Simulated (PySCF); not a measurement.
One of the candidates below gave these computed data.

All candidates are C6H6F2.

* UV, first state: lowest singlet excitation: 5.39 eV (230 nm, f = 0.331) [TDDFT CAM-B3LYP/def2-SVPD]
* Dipole: 1.59 D [CAM-B3LYP/def2-SVPD]
* Triplet: lowest triplet excitation (Tamm–Dancoff): 3.00 eV [TDA CAM-B3LYP/def2-SVPD]
* Rotational structure: rotational constants A, B, C: 2.742, 1.787, 1.133 GHz [GFN2-xTB]
* Polarisability: 73.1 au [CAM-B3LYP/def2-SVPD]

The electronic properties come from PySCF, for the isolated species, density fitting. Levels stand in brackets. Isolated species at its GFN2-xTB geometry, gas phase.

**Question.** Which candidate is it?
A. `F[C@]12C=C[C@](F)(C1)C2`
B. `C=C/C=C/C=C(F)F`
C. `C[C@@H]1C(F)=C/C1=C\F`
D. `C/C(F)=C1/C=C(F)C1`
E. `C=C1C[C@@H](F)/C1=C/F`

**Answer.** E. It is `C=C1C[C@@H](F)/C1=C/F`. Numbering: `[CH2:1]=[C:2]1[CH2:3][C@@H:4]([F:5])/[C:6]1=[CH:7]/[F:8]`. Its formula, C6H6F2, gives 3 degrees of unsaturation: 1 ring and 2 π bonds in the structure found. S1 is mainly HOMO→LUMO (weight 0.98); the largest Löwdin shares of the orbital it empties are 0.25 on the terminal =CH2 carbon, 0.20 on the vinylic C–F carbon, 0.18 on a fully substituted alkene carbon and 0.17 on a fully substituted alkene carbon, of the orbital it fills 0.21 on the vinylic C–F carbon, 0.18 on the terminal =CH2 carbon and 0.14 on each of 2 atoms of one kind (fully substituted alkene carbon). The optimised geometry has point group C1 and is an asymmetric top.

The others, at the same levels:
- `F[C@]12C=C[C@](F)(C1)C2` fails: its computed lowest singlet excitation is 6.28 eV (197 nm, f = 0.084) (against 5.39 eV), lowest triplet excitation (Tamm–Dancoff) is 3.84 eV (against 3.00 eV) and static isotropic polarisability is 62.9 au (against 73.1 au).
- `C/C(F)=C1/C=C(F)C1` fails: its computed lowest singlet excitation is 5.83 eV (213 nm, f = 0.376) (against 5.39 eV), lowest triplet excitation (Tamm–Dancoff) is 3.44 eV (against 3.00 eV) and rotational constant A is 5.553 GHz (against 2.742 GHz).
- `C=C/C=C/C=C(F)F` fails: its computed lowest singlet excitation is 5.01 eV (247 nm, f = 1.130) (against 5.39 eV), lowest triplet excitation (Tamm–Dancoff) is 2.60 eV (against 3.00 eV) and static isotropic polarisability is 91.2 au (against 73.1 au).
- `C[C@@H]1C(F)=C/C1=C\F` fails: its computed lowest singlet excitation is 5.88 eV (211 nm, f = 0.306) (against 5.39 eV), lowest triplet excitation (Tamm–Dancoff) is 3.47 eV (against 3.00 eV) and static isotropic polarisability is 71.3 au (against 73.1 au).

Each candidate is one conformer, not necessarily the lowest. Dipoles, sizes and rotational constants follow the conformer. The torsions of the flexible species, by atom-mapped SMILES:
- `[CH2:1]=[CH:2]/[CH:3]=[CH:4]/[CH:5]=[C:6]([F:7])[F:8]`: C1–C2–C3–C4 180°, C3–C4–C5–C6 180°

The conformers of `F[C@]12C=C[C@](F)(C1)C2` aren't listed.

Cost: 5 timed runs behind this (TDDFT CAM-B3LYP/def2-SVPD; inputs of 14 atoms) took 41 to 81 s of wall time each (median 42 s), on one thread of Arm Neoverse N1 or Arm Neoverse V2 (where recorded). Some hosts were shared with other jobs.
